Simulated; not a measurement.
C2F5, charge +1, singlet, geometry from GFN2-xTB (a state made from the parent by changing its charge); CAM-B3LYP/6-31G.

This input is right and runs as meant.

Here is a job for the program.
Input:
```yaml
crystal:
  periodic: [false, false, false]
  atoms:
    - {symbol: F, position_ang: [1.33876557, -1.30567847, -0.13426292]}
    - {symbol: C, position_ang: [0.89470768, -0.14295715, -0.05303785]}
    - {symbol: F, position_ang: [1.69231790, 0.72838281, 0.34732500]}
    - {symbol: C, position_ang: [-0.67709133, 0.14362895, -0.10956020]}
    - {symbol: F, position_ang: [-0.94545077, -0.11469569, 1.17852704]}
    - {symbol: F, position_ang: [-0.93554188, 1.38027540, -0.39666430]}
    - {symbol: F, position_ang: [-1.29516840, -0.68873192, -0.88652611]}
basis:
  gaussian:
    orbitals: 6-31G
hamiltonian:
  xc: cam_b3lyp
total_charge: 1
```

It converges to -574.65925 Eh.

Edit:
```diff
 total_charge: 1
+accuracy: tight
```

### Question
Predict the outcome of the edited job.

### Answer
accuracy has a value that isn't offered. The program stops before any SCF cycle: `Error: YAML parse error: error: line 17 column 1: unknown variant 'tight', expected one of low, medium, high`.

Edit:
```diff
   xc: cam_b3lyp
-total_charge: 1
+total_charge: 1.5
```

### Question
What happens when this is run?

### Answer
The charge isn't a whole number. The program stops before any SCF cycle: `Error: invalid value for 'total_charge': a molecule in open space takes a whole number`.

Edit:
```diff
 total_charge: 1
+magnetization: {spin_polarized: true, initial_magnetization: 2}
```

### Question
What does the program do after this edit?

### Answer
2 unpaired electrons were typed, another state of the same parity. The run ends without an error, but with the wrong result: -574.47935 Eh against -574.65925 Eh for the correct input (112.9 kcal/mol). Signs: <S^2> 2.01 in place of 0.00.

Edit:
```diff
 crystal:
-  periodic: [false, false, false]
   atoms:
```

### Question
Predict the outcome of the edited job.

### Answer
periodic was left out. The program stops before any SCF cycle: `Error: YAML parse error: error: line 2 column 3: crystal: missing field 'lattice' (a structure is typed as 'lattice' and 'atoms', a molecule's as 'atoms' in Å alone, or read from a run's directory, 'checkpoint')`.
